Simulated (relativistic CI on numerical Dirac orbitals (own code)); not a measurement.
Radial parameters of Mt¹⁸⁺

These numbers are calculated, not measured: Dirac-Coulomb-Breit CI, separate exchange-only KLI orbitals for each configuration, QED by a radiative potential, unscaled Slater integrals (own radial code, finite nucleus).

Slater integrals F^k, G^k are unscaled and averaged over j, outside the closed core [Xe] 4f14 5d10 6p6; ζ comes from projecting the Hamiltonian with its Breit term on Σ l·s of the shell.

- 5f5.6s2: F^2(5f,5f) = 151250, F^4(5f,5f) = 102380, F^6(5f,5f) = 76782, ζ(5f) = 14218 cm⁻¹; <r>(5f) = 0.6758, <r^2>(5f) = 0.5213 (bohr units).
- 5f7: F^2(5f,5f) = 149900, F^4(5f,5f) = 101400, F^6(5f,5f) = 76008, ζ(5f) = 13864 cm⁻¹; <r>(5f) = 0.682, <r^2>(5f) = 0.5311 (bohr units).
- 5f6.6s: F^2(5f,5f) = 150580, F^4(5f,5f) = 101890, F^6(5f,5f) = 76395, ζ(5f) = 14040, G^3(5f,6s) = 58784 cm⁻¹; <r>(5f) = 0.6789, <r^2>(5f) = 0.5261, <r>(6s) = 0.8958, <r^2>(6s) = 0.8897 (bohr units).

Averages of the first 7 configurations, taken without configuration mixing, which lowers the lowest level and can move excited configurations by several eV; other configurations of the list can lie among them:

| Configuration | Parity | States | Average energy above the lowest level (eV) |
| --- | --- | --- | --- |
| 5f5.6s2 | odd | 2002 | 22.4 |
| 5f7 | odd | 3432 | 101.5 |
| 5f6.6s | even | 6006 | 60.7 |
| 5f4.6s2.7s | even | 2002 | 201.0 |
| 5f6.7s | even | 6006 | 274.4 |
| 5f5.6s.7s | odd | 8008 | 236.5 |
| 5f3.6s2.7s2 | odd | 364 | 389.1 |

Time and hardware: the run behind this took 1.8 s on one thread (processor not recorded).
